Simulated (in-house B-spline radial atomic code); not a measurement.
RPA and G0W0 for the francium ion Fr⁺, [Xe] 4f14 5d10 6s2 6p6, as one setting changes: the share of exact exchange in the PBE hybrid start. A dash marks a level of low quasi-particle weight. Computed with a B-spline radial code for spherical atoms: all electrons, scalar-relativistic (spin-free one-electron X2C), finite nucleus, each spin shell either full or empty, empty states to l = 9 with an (l + 1/2)⁻⁴ tail; G0W0 by contour deformation at full frequency.

Without the two-electron picture change, the correlation of inner shells comes somewhat too large for so heavy an element.

Spin-orbit coupling, left out, splits p levels strongly here.

| share of exact exchange in the PBE hybrid start | mean-field level (eV) | G0W0 level (eV) | RPA correlation (Eh) |
| --- | --- | --- | --- |
| 0 | -17.462 | 6p -22.225 | -7.7358 |
| 0.1 | -18.012 | 6p -22.285 | -7.6824 |
| 0.2 | ? | ? | ? |
| 0.3 | ? | ? | ? |
| 0.4 | -19.672 | 6p -22.401 | -7.5307 |
| 0.5 | -20.229 | 6p -22.426 | -7.4828 |
| 0.6 | -20.787 | 6p -22.446 | -7.4359 |
| 0.7 | -21.348 | 6p -22.462 | -7.3902 |
| 0.8 | -21.909 | 6p -22.474 | -7.3455 |
| 0.9 | -22.472 | 6p -22.484 | -7.3018 |
| 1 | -23.036 | 6p -22.492 | -7.259 |

Task: What belongs in the row for 0.2?

Result: mean-field level (eV): -18.563; G0W0 level (eV): 6p -22.332; RPA correlation (Eh): -7.6305.

Task: What belongs in the row for 0.3?

Result: mean-field level (eV): -19.117; G0W0 level (eV): 6p -22.370; RPA correlation (Eh): -7.58.

Task: At what share of exact exchange does G0W0 leave the highest level unchanged?

Result: Near 0.90, where the shift changes sign (-0.012 eV at 0.9, +0.545 eV at 1).

Run times: 8 timed runs behind this needed 9.7 to 11 s of wall time each (median 10 s), on one thread (processor not recorded).
